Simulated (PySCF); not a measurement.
Compound: N-methylpyrrolidin-2-one, C5H9NO.
Structure used (PBE0-D3(BJ)/def2-TZVP), in Å, numbered top down from 1:
```xyz
16
C5H9NO angstrom
C      2.0976   -0.2004    0.2992
N      0.6812   -0.1428    0.0961
C      0.0601    0.8597   -0.7331
C     -1.3989    0.4021   -0.8065
C     -1.5929   -0.4012    0.4736
C     -0.1974   -0.8663    0.8429
O      0.0982   -1.7047    1.6663
H      2.4781    0.7371    0.7203
H      2.6210   -0.3927   -0.6425
H      2.3019   -1.0114    0.9979
H      0.1567    1.8570   -0.2804
H      0.5365    0.8998   -1.7171
H     -1.5328   -0.2442   -1.6764
H     -2.0876    1.2406   -0.9064
H     -1.9582    0.2169    1.2999
H     -2.2674   -1.2513    0.3795
```

The closed-shell ground state was solved at several levels (PySCF, density fitting, gas phase, non-relativistic). One conformer (not necessarily the lowest) at the PBE0-D3(BJ)/def2-TZVP geometry, without solvent, vibrations or thermal averaging.

```
         level  basis functions  total energy (Eh)  HOMO (eV)  LUMO (eV)  gap (eV)  dipole (D)
 PBE0/pcSseg-2              378          -325.6921      -6.94       0.36      7.30        4.05
  KT3/pcSseg-2              378          -331.0709      -5.67      -0.51      5.16        3.85
B97-2/pcSseg-2              378          -325.9517      -6.69       0.40      7.09        4.02
```

Question: What might wB97X-D/pcSseg-2 (378 basis functions) give for the same quantities?

Answer: Total energy -325.9626 Eh, HOMO -8.77 eV, LUMO 2.05 eV, gap 10.82 eV, dipole 4.10 D.

Question: Over all these levels, which gives the widest orbital gap and which the narrowest?

Answer: wB97X-D/pcSseg-2 (range-separated hybrid) has the widest, 10.82 eV, and KT3/pcSseg-2 (GGA) the narrowest, 5.16 eV. From the narrowest to the widest the HOMO moves by -3.10 eV and the LUMO by +2.56 eV.

Question: In the pcSseg-2 basis, how does the gap go with the fixed share of exact exchange?

Answer: KT3 (0 %) 5.16 eV; B97-2 (21 %) 7.09 eV; PBE0 (25 %) 7.30 eV. Each rise in the share widens the gap here.

Question: How far do the dipole and the HOMO energy spread over the levels?

Answer: The dipole runs from 3.85 to 4.10 D (mean 4.00 D) and the HOMO from -8.77 to -5.67 eV.

wB97X-D is run here without its empirical dispersion term; that term would change no orbital, density or response property at a fixed geometry.

Wall time of the runs with 16 atoms in the input: B97-2/pcSseg-2 NMR shielding, 56 s; PBE0/pcSseg-2 NMR shielding, 65 s; wB97X-D/pcSseg-2 NMR shielding, 74 s; KT3/pcSseg-2 NMR shielding, 83 s. They ran on one thread of Arm Neoverse V2. Each time covers all that its run computed. The hosts were shared with other jobs.
